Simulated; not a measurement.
Ideal-gas functions of `[F][Ge][O][SiH3]` at 400 K and 1 bar, from a frequency run at PBE0-D4/def2-TZVP.

Molar mass 138.72 g/mol, point group Cs (symmetry number 1), electronic degeneracy 1, moments of inertia 60.673, 248.498, 303.242 u Å². Harmonic wavenumbers (cm⁻¹, unscaled): 68, 81, 109, 283, 516, 646, 725, 731, 951, 957, 958, 997, 2231, 2233, 2237.

Use S(trans) = R[1.5 ln M + 2.5 ln T − 1.1517]; rotational temperatures θ = 24.2544 K / I; S(rot) = R[ln(√π/σ · √(T³/θAθBθC)) + 1.5]; for each mode x = 1.438777 ν̃/T, S = R[x/(eˣ − 1) − ln(1 − e⁻ˣ)] and H = RT x/(eˣ − 1); 1 cm⁻¹ = 0.0119627 kJ/mol; R = 8.31446 J/(mol·K).

Question: By hand: the entropy, in J/(mol·K).

Answer: Translation 176.5. Rotation: θ = 0.3998, 0.0976, 0.08 K, giving 115.9. Vibration, mode by mode: 20.04, 18.60, 16.15, 8.52, 4.27, 2.95, 2.36, 2.32, 1.24, 1.22, 1.21, 1.08, 0.02, 0.02, 0.02, in all 80.0. Electronic 0.0. Sum 372.4 J/(mol·K).

Question: By hand: H − E and G − E in kJ/mol, counted from the electronic energy.

Answer: Zero-point energy ½ × 13723 × 0.0119627 = 82.1; thermal vibration 15.3; translation, rotation and pV give 4 RT = 13.3. H − E = 110.7 kJ/mol, and G − E = 110.7 − 400 × 372.4/1000 = -38.3 kJ/mol.

Vibration gives 21 % of the entropy, 54.8 J/(mol·K) of it from the modes under 150 cm⁻¹: soft modes count most, and the harmonic formula is weakest for them. The sum counts one conformer and one mirror image; others add a mixing term.

Wall times of runs on this molecule (7 atoms): PBE0-D4/def2-TZVP relaxation, 22 s; PBE0-D4/def2-TZVP vibrational analysis, 63 s. They ran on 4 threads of Arm Neoverse V1. The hosts were shared, and the program was a development build.
